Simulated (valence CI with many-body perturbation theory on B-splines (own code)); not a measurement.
Forbidden lines of Rg XLVI

Method: configuration interaction combined with many-body perturbation theory (CI+MBPT): six valence electrons over a frozen Dirac-Fock core [Kr] 4d10 4f14, radial functions for each j: 9 s, 9 p, 8 d, 6 f, 3 g, 1 h, with the one-electron correlation potential Σ1, the two-electron term Σ2, the three-electron term Σ3, Breit, model QED; selected CI, second order for the rest, scaled by the run's own slope (own B-spline code, finite nucleus).

No measured spectrum was set against this ion. As an estimate, large intervals hold to a few tenths of a per cent, small ones and those within an open d or f shell to about a per cent. The list stops below the first excitations out of the core. The start configuration was taken from a lighter ion of the sequence.

Lines 1 to 11 of 11 in falling wavelength, among levels below 358.64 eV, chosen from the decays that carry over 1 % of a level's rate. Wavelengths and rates use the calculated energies. Electric multipoles are in the length gauge with retardation, E1 and E2 with the static RPA response of the core. M1 uses the relativistic operator with retardation. S is in atomic units (e²a₀⁴ for E2 and M2, e²a₀⁶ for E3), for M1 in squared Bohr magnetons. Weak lines are less certain than strong ones. Lines between different terms over intervals too small for the method are left out, as are lines whose strength nearly cancels.

Levels are named by their leading jj configuration (3d3/2^4 stands for four electrons in 3d with j = 3/2), which in mixed levels can hold well under half, so a name can repeat and another be missing.

| λ vac (Å) | Upper | Lower | Type | A (s⁻¹) | S (a.u.) |
| --- | --- | --- | --- | --- | --- |
| 5431 | (5s^2 5p1/2^2 5p3/2 5d3/2) J=0 | (5s^2 5p1/2^2 5p3/2 5d3/2) J=2 | E2 | 1.32e-02 | 5.55e-02 |
| 1610 | (5s^2 5p1/2^2 5p3/2^2) J=0 | (5s^2 5p1/2^2 5p3/2^2) J=2 | E2 | 5.79e+00 | 5.58e-02 |
| 316.6 | (5s^2 5p1/2^2 5p3/2 5d5/2) J=4 | (5s^2 5p1/2^2 5p3/2 5d3/2) J=3 | M1 | 3.58e+05 | 3.79e+00 |
| 74.23 | (5s^2 5p1/2^2 5p3/2 5d3/2) J=0 | (5s^2 5p1/2^2 5p3/2^2) J=2 | M2 | 6.55e-02 | 1.32e-10 |
| 59.77 | (5s^2 5p1/2^2 5p3/2 5d5/2) J=4 | (5s^2 5p1/2^2 5p3/2^2) J=2 | M2 | 2.31e+04 | 1.41e-04 |
| 51.69 | (5s^2 5p1/2 5p3/2^3) J=1 | (5s^2 5p1/2^2 5p3/2^2) J=0 | M1 | 3.82e+07 | 5.86e-01 |
| 50.96 | (5s^2 5p1/2 5p3/2^3) J=2 | (5s^2 5p1/2^2 5p3/2^2) J=0 | E2 | 1.27e+07 | 1.95e-02 |
| 50.08 | (5s^2 5p1/2 5p3/2^3) J=1 | (5s^2 5p1/2^2 5p3/2^2) J=2 | M1 | 1.03e+08 | 1.44e+00 |
| 50.08 | (5s^2 5p1/2 5p3/2^3) J=1 | (5s^2 5p1/2^2 5p3/2^2) J=2 | E2 | 3.46e+07 | 2.92e-02 |
| 49.39 | (5s^2 5p1/2 5p3/2^3) J=2 | (5s^2 5p1/2^2 5p3/2^2) J=2 | M1 | 6.25e+07 | 1.40e+00 |
| 49.39 | (5s^2 5p1/2 5p3/2^3) J=2 | (5s^2 5p1/2^2 5p3/2^2) J=2 | E2 | 5.00e+07 | 6.57e-02 |

Time and hardware: the run behind this took 7.7 min of wall time on one thread of Intel Xeon at 2.3 GHz. The host was shared with other jobs, which can slow a run.
